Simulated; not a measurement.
A set of 12 reactions (substitution), with CCSD(T)/CBS values in kJ/mol:

| reaction | ΔE |
| --- | --- |
| `C=C/C=C\F` + CH₃OH → `CO/C=C/F` + `C=C` | 62.8 |
| `N[CH]([SiH3])[GeH3]` + CH₃NH₂ → `CNC(N)[SiH3]` + GeH₄ | 39.1 |
| `C[O][SnH2][Br]` + `N[SiH](N)N` → `CN[SiH](N)N` + `[OH][SnH2][Br]` | -13.5 |
| `CSCS` + `[OH][SnH3]` → `SC[O][SnH3]` + CH₃SH | 31.2 |
| `[SiH3][CH2][SnH2][SH]` + `NCF` → `FCNC[SiH3]` + `[SH][SnH3]` | 85.9 |
| `F/C(Br)=C\[SiH3]` + NH₃ → `N/C(F)=C/[SiH3]` + HBr | -32.3 |
| `COCCOC` + `[NH2][GeH3]` → `C[NH][GeH3]` + `COCCO` | -12.4 |
| `C=C(S)Cl` + HI → `C=C(Cl)I` + H₂S | 6.1 |
| `NC=[Se]` + H₂S → `SC=[Se]` + NH₃ | 24.5 |
| `C=[C](F)[InH2]` + `C=N` → `C=NC(=C)F` + `[InH3]` | 5.8 |
| `C[CH](Cl)[GeH3]` + `C[O][GeH]([F])[SH]` → `C[O][GeH]([F])[S]C` + `Cl[CH2][GeH3]` | 20.0 |
| `COC1=N[SiH]1C` + NH₃ → `C[SiH]1N=C1N` + CH₃OH | -1.4 |

Calculated with an electronic-structure code (gas phase, PBE0-D4/def2-TZVP geometries, no zero-point term in ΔE). CCSD(T)/CBS adds triple-zeta CCSD(T) − MP2 to the extrapolated MP2 energy (def2 sets, frozen cores). This one scheme is used for every species. Double bonds are as drawn, so ΔE can hold a change between cis and trans. DFT in def2-TZVPP. B3LYP here is the variant with VWN-RPA as its local correlation; programs differ in this. Elements past krypton have def2 core potentials. For Br, Ge, I, In, Se, Sn outer-core shells are correlated without core-valence functions, which leaves a few kJ/mol of doubt a bond. Scalar relativity is left out up to krypton. Each species was taken in one conformer, which may not be the lowest.

Problem. Give the mean, mean absolute and largest difference (level minus CCSD(T)/CBS, kJ/mol) for: PBE-D4, r2SCAN-D4, B3LYP-D4, ωB97M-V, B2PLYP, PBE, r2SCAN, PBE0, MP2/def2-TZVPP, SCS-MP2/def2-TZVPP, CCSD(T)/def2-TZVPP, HF/def2-QZVPP, MP2/CBS(def2), CCSD/CBS(def2). (Best estimate.)

Solution. The calculation gave: 
| level | mean | mean absolute | largest |
| --- | --- | --- | --- |
| PBE-D4 | -4.0 | 6.0 | -17.4 |
| r2SCAN-D4 | -3.3 | 6.5 | -20.7 |
| B3LYP-D4 | -3.4 | 6.5 | -14.1 |
| ωB97M-V | -2.2 | 5.9 | 12.1 |
| B2PLYP | -2.2 | 4.6 | -10.8 |
| PBE | -4.3 | 6.7 | -16.7 |
| r2SCAN | -3.4 | 6.6 | -20.4 |
| PBE0 | -4.0 | 7.5 | -17.9 |
| MP2/def2-TZVPP | 0.7 | 2.2 | 4.2 |
| SCS-MP2/def2-TZVPP | -0.2 | 1.0 | -3.4 |
| CCSD(T)/def2-TZVPP | -0.9 | 2.8 | -6.0 |
| HF/def2-QZVPP | -3.5 | 11.7 | 30.2 |
| MP2/CBS(def2) | 1.5 | 4.3 | 9.3 |
| CCSD/CBS(def2) | -0.1 | 1.5 | 5.4 |

The largest T1 diagnostic in the set is 0.017, for `NC=[Se]` (customary mark 0.02).

CCSD(T)/CBS is a level of theory with its own doubt, and the functionals carry their triple-zeta basis error, so these figures describe this set and don't rank the functionals.

Wall-clock times of runs on species here (2 to 16 atoms): PBE-D4/def2-TZVPP single point (44 runs), 0.2 to 5.5 s each on 2 to 4 threads, plus one NVIDIA H100 GPU for 2 of the runs; r2SCAN-D4/def2-TZVPP single point (44 runs), 0.45 to 9 s each on 2 to 4 threads, plus one NVIDIA H100 GPU for 2 of the runs; PBE0-D4/def2-TZVP relaxation (44 runs), 0.6 s to 1.8 min each on 2 to 4 threads, plus one NVIDIA H100 GPU for 4 of the runs; CCSD(T)/def2-TZVPP single point (44 runs), 0.3 s to 17 min each on 2 to 4 threads, plus one NVIDIA H100 GPU for 4 of the runs. They ran on various AMD EPYC, Arm Neoverse and Intel Xeon processors (where recorded). Some hosts and some GPUs were shared, and the program was a development build.
